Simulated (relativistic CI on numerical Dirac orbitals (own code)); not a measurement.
Radial Dirac CI calculation of Ti VII.

Command:

```sh
python run_levels.py task.json out
```

Input:

```
atom Ti  Z=22  charge=6  electrons=16
nucleus A=48  rms_radius_fm=3.5921
hamiltonian dirac-coulomb  breit=on  qed=on  c_scale=1
orbitals kli  potential=per-configuration
slater_scale 1
correlation none
mixing on
grid step=0.0125 r_max=10.29
scf mixing=0.4 start=green max_iterations=150 tolerance=2e-08 node_fill=0.05
configurations
  [Ne] 3s2 3p4
  [Ne] 3s 3p5
end
```

Output:

```
SCF 1: [Ne] 3s2 3p4
 iter      energy (Ha)   residual   last orbital (Ha)
    1      -832.763885   2.14e+00     -7.86037
    2      -839.400458   1.07e+00     -6.36661
    3      -841.631325   4.31e-02     -5.19292
    4      -841.631973   1.87e-02     -5.23414
    5      -841.632922   1.68e-03     -5.22389
    6      -841.632941   9.26e-05     -5.22151
    7      -841.632943   2.49e-05     -5.22121
    8      -841.632943   1.53e-07     -5.22127
    9      -841.632943   8.19e-08     -5.22127
   10      -841.632943   1.76e-10     -5.22127
SCF 2: [Ne] 3s 3p5
 iter      energy (Ha)   residual   last orbital (Ha)
    1      -831.412865   2.17e+00     -7.86037
    2      -838.267784   1.08e+00     -6.33067
    3      -840.530161   4.49e-02     -5.14128
    4      -840.531296   2.04e-02     -5.18581
    5      -840.532338   1.95e-03     -5.17541
    6      -840.532357   2.42e-04     -5.17263
    7      -840.532360   1.37e-05     -5.17209
    8      -840.532360   1.52e-07     -5.17213
    9      -840.532360   1.58e-07     -5.17213
   10      -840.532360   2.11e-10     -5.17213
orbital energies (Ha): 1s -183.3376  2s -24.2775  2p1/2 -21.0267  2p3/2 -20.8133  3s -6.1594  3p1/2 -5.2516  3p3/2 -5.2213
configuration averages (Ha): Dirac-Coulomb, Breit, QED
  3s2 3p4                       -841.632943    0.263136    0.175957
  3s 3p5                        -840.532360    0.263257    0.174765
levels: no., configuration, term, J, E (cm-1), weight
   1 3s2 3p4                3P   2                0.0  0.99
   2 3s2 3p4                3P   1             4536.9  1.00
   3 3s2 3p4                3P   0             6022.2  0.99
   4 3s2 3p4                1D   2            27643.0  0.99
   5 3s2 3p4                1S   0            65326.1  0.99
   6 3s 3p5                 3P*  2           231060.8  1.00
   7 3s 3p5                 3P*  1           235137.3  1.00
   8 3s 3p5                 3P*  0           237339.7  1.00
   9 3s 3p5                 1P*  1           325409.7  1.00
lowest total energy -841.261641 Ha
end: converged
```

Against the reference input this run has: end of the grid at 10.29 bohr. The reference run ends at -841.261641 Ha with Breit and QED terms. The change (end of the grid at 10.29 bohr) leaves the energy and the levels as they were.
